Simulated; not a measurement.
`[AlH2][Cl]` + `CB(N)F` → `CB(F)[NH][AlH2]` + HCl at 298.15 K and 1 bar (ligand exchange at the Al–Cl bond).

Gas-phase electronic energies from the program, PBE0-D4/def2-TZVP geometries. CBS: MP2 limit from def2 TZ/QZ plus the TZ coupled-cluster correction, frozen cores. This one scheme is used for every species. One conformer a species, not always the lowest. Close contacts that the SMILES don't draw, and that count in the energies: Al···F 2.01 Å in `CB(F)[NH][AlH2]`.

| species | CCSD(T)/CBS energy (Eh) | H − E (kJ/mol) | S (J/(mol·K)) |
| --- | --- | --- | --- |
| `[AlH2][Cl]` | -703.04476 | 49.7 | 253.3 |
| `CB(N)F` | -220.47660 | 202.3 | 296.3 |
| `CB(F)[NH][AlH2]` | -463.11231 | 216.2 | 336.7 |
| HCl | -460.38127 | 26.6 | 186.8 |

H − E and S are ideal-gas, rigid-rotor, harmonic terms from PBE0-D4/def2-TZVP, for one conformer and one mirror image of each species. 1 Eh = 2625.50 kJ/mol, R = 8.31446 J/(mol·K).

Task: By hand: ΔE, ΔH, ΔS and ΔG.

Result: ΔE = (-463.11231) + (-460.38127) − (-703.04476) − (-220.47660) = 0.02778 Eh = 72.9 kJ/mol. Δ(H − E) = 216.2 + 26.6 − 49.7 − 202.3 = -9.2, so ΔH = 63.7 kJ/mol. ΔS = 336.7 + 186.8 − 253.3 − 296.3 = -26.1 J/(mol·K). ΔG = 63.7 − 298.15 × (-26.1)/1000 = 71.5 kJ/mol.

Task: By hand: the equilibrium constant, and the temperature at which ΔG would vanish if ΔH and ΔS stayed fixed.

Result: log₁₀ K = −ΔG/(RT ln 10) = -12.5. ΔH and −TΔS have one sign here, so there is no such temperature.

ΔH outweighs TΔS. A doubt of 5 kJ/mol in ΔE shifts log₁₀ K by 0.9 here. Other conformers and mirror images would add mixing entropy, several J/(mol·K) or more a flexible species. These are equilibria of isolated gas molecules and say nothing of rates. Largest T1 diagnostic: 0.012 (customary marks: 0.02 for closed shells, 0.045 for open ones).

Wall-clock times of runs on species here (2 to 11 atoms): PBE0-D4/def2-TZVP relaxation (4 runs), 0.65 to 23 s each; PBE0-D4/def2-TZVP vibrational analysis (4 runs), 1.5 s to 1.7 min each. They ran on 2 to 4 threads of various AMD EPYC and Arm Neoverse processors (where recorded). Some hosts were shared, so the times are rough. The program was a development build.
